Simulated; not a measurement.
He II, 1 electrons, occupied as 1s1. All-electron calculation, scalar-relativistic Kohn-Sham, BP86, spin-polarised, spherical densities, finite nucleus; open shells are filled with parallel spins first; Gaussian nuclear charge, rms radius 1.6755 fm. Program: a radial shooting solver on a logarithmic mesh with Libxc functionals.

Radial electron density D(r) = 4 pi r^2 rho(r):

```
   r/bohr * D(r) (the largest magnitude, 1.07, reaches the edge; | marks zero)
  0.05355 |   *
  0.06234 |    *
  0.07258 |      *
  0.08449 |       *
  0.09836 |          *
   0.1145 |             *
   0.1333 |                *
   0.1552 |                    *
   0.1807 |                         *
   0.2103 |                               *
   0.2448 |                                    *
    0.285 |                                          *
   0.3318 |                                               *
   0.3863 |                                                   *
   0.4497 |                                                      *
   0.5236 |                                                      *
   0.6095 |                                                    *
   0.7096 |                                               *
    0.826 |                                        *
   0.9616 |                               *
    1.119 |                       *
    1.303 |               *
    1.517 |        *
    1.766 |    *
    2.056 | *
    2.394 |*
    2.787 *
```

D(r) has 1 maximum, at r = 0.499 bohr.

Run time: the calculation behind this took 0.03 s (wall time) on one thread (processor not recorded).
